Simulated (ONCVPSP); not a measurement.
**Building the ONCV potential for aluminium (PBE, scalar-relativistic).**

ONCVPSP 4.0.1 input, shortened (lines: element, Z, core and valence counts, functional; n l f; lmax; l rc ep ncon nbas qcut; lloc lpopt rc5 dvloc0; l nproj debl; icmod fcfact rcfact), PBE, scalar-relativistic:

```
  Al 13.00    3    2        4      upf
    1    0    2.00
    2    0    2.00
    2    1    6.00
    3    0    1.00
    3    1    2.00
    1
    0    1.50    0.00    4    8    4.70
    1    2.25    0.00    3    8    3.60
    0    5    1.50    0.00
    0    0    2.10
    1    3    2.30
    3    5.25    1.55
```

All-electron outer shells of the reference configuration (PBE, scalar-relativistic, ld1.x):

| shell | level (eV) | outermost node (bohr) | outermost maximum (bohr) |
| --- | --- | --- | --- |
| 2s | -109.98 | 0.16 | 0.50 |
| 2p | -71.45 | – | 0.43 |
| 3s | -8.57 | 0.80 | 2.06 |
| 3p | -3.34 | 0.81 | 2.58 |

**Question.** Does this generation succeed?

**Answer.** No. ONCVPSP 4.0.1 stopped with "optimize: ERROR ps0norm > uunorm, code will stop": the continuity conditions at rc already need more norm inside rc than the all-electron wave has, so norm conservation cannot be met. It happened in the s channel.

Timing: the ONCVPSP run behind this lasted 0.42 s of wall time on one thread (processor not recorded).
